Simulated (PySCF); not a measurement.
C₉H₈ClN.
Geometry (PBE0-D3(BJ)/def2-SVP, Å), atoms numbered from 1 in this order:
```xyz
19
C9H8ClN angstrom
C      4.2226   -0.1838    0.0805
C      3.2073    0.6846   -0.0209
N      1.8915    0.2845    0.1233
C      0.9721    1.1676    0.0201
C     -0.4424    0.8225    0.1647
C     -0.8146   -0.5068    0.4277
C     -2.1450   -0.8688    0.5725
C     -3.1442    0.1007    0.4567
C     -2.8067    1.4249    0.1965
C     -1.4661    1.7793    0.0525
Cl    -1.0979    3.4456   -0.2717
H      4.0200   -1.2386    0.2817
H      5.2582    0.1415   -0.0336
H      3.4042    1.7516   -0.2231
H      1.2043    2.2287   -0.1813
H     -0.0065   -1.2365    0.5124
H     -2.4096   -1.9084    0.7768
H     -4.1957   -0.1734    0.5691
H     -3.5742    2.1946    0.1023
```

The calculation used PySCF 2.14.0, PBE0-D3(BJ)/def2-SVP geometry optimisation, gas phase.

Take the most abundant isotopes and a rigid rotor. The values belong to one conformer with, in the numbering `[CH2:1]=[CH:2]/[N:3]=[CH:4]/[c:5]1[cH:6][cH:7][cH:8][cH:9][c:10]1[Cl:11]`, C1–C2–N3–C4 180°, N3–C4–C5–C6 0°.

Task: Give the principal moments of inertia and the rotational constants in cm⁻¹.

Result: Ia = 333.37, Ib = 855.76, Ic = 1189.13 u·Å²; 505379 MHz·u·Å²/I gives 1516, 590.6 and 425.0 MHz, that is A = 0.05057, B = 0.01970, C = 0.01418 cm⁻¹.

Task: Classify the top.

Result: An asymmetric top; Ray's κ = -0.696.

Task: Is it planar, by Δ = Ic − Ia − Ib?

Result: Planar: Δ = Ic − Ia − Ib = 0.00 u·Å². For a rigid frame Δ = −2 Σ m c², so it vanishes when all atoms lie in the ab plane; here none is more than 0.01 Å from it.

Task: List the rotational levels J(Ka,Kc) to J = 3 (cm⁻¹).

Result: Above 0(0,0):
J = 1: 1(0,1) 0.0339, 1(1,1) 0.0647, 1(1,0) 0.0703
J = 2: 2(0,2) 0.1009, 2(1,2) 0.1270, 2(1,1) 0.1435, 2(2,1) 0.2361, 2(2,0) 0.2368
J = 3: 3(0,3) 0.1999, 3(1,3) 0.2199, 3(1,2) 0.2530, 3(2,2) 0.3378, 3(2,1) 0.3411, 3(3,1) 0.5063, 3(3,0) 0.5064
Those of J = 1 are B + C, A + C and A + B.

Task: Predict some low-J microwave lines.

Result: The dipole components are |μa| = 0.76 D, |μb| = 0.40 D, |μc| = 0.00 D; the mirror of this Cs structure is the ab plane, so μc vanishes by symmetry (the 0.01 D computed is a residue) and there are no c-type lines. Intensities carry the squares of the components, which stand as 1.00 : 0.27 (a : b). Some lines, for components of 0.1 D or more:

```
type  branch         J(Ka,Kc)   MHz  lower level (cm⁻¹)
   a       Q  2(1,1) ← 2(1,2)   497               0.127
   a       R  1(0,1) ← 0(0,0)  1016               0.000
   b       R  2(0,2) ← 1(1,1)  1085               0.065
   b       Q  1(1,0) ← 1(0,1)  1091               0.034
   b       Q  2(1,1) ← 2(0,2)  1277               0.101
   a       R  2(1,2) ← 1(1,1)  1866               0.065
   b       R  1(1,1) ← 0(0,0)  1941               0.000
   a       R  2(0,2) ← 1(0,1)  2011               0.034
   a       R  2(1,1) ← 1(1,0)  2197               0.070
   b       R  2(1,2) ← 1(0,1)  2791               0.034
   b       Q  2(2,0) ← 2(1,1)  2796               0.144
   b       Q  2(2,1) ← 2(1,2)  3273               0.127
   b       R  2(2,1) ← 1(1,0)  4973               0.070
   b       R  2(2,0) ← 1(1,1)  5159               0.065
```

Task: Estimate the classical rotational partition function at 10 K, 50 K and 100 K.

Result: Point group Cs, symmetry number σ = 1; q = (√π/σ)·√((kT/h)³/(ABC)), k/h = 20836.6 MHz/K: 8640 at 10 K, 96600 at 50 K, 273000 at 100 K.

Not checked by PBE0-D3(BJ)/def2-SVP frequencies. Constants of a rigid frame at the computed geometry: no zero-point averaging, no centrifugal distortion. Quadrupole hyperfine structure (14N, 35Cl) is left out.

Cost: about 3 min of CPU time on one thread; the machine was shared, so the figure is rough. This is the geometry optimisation.
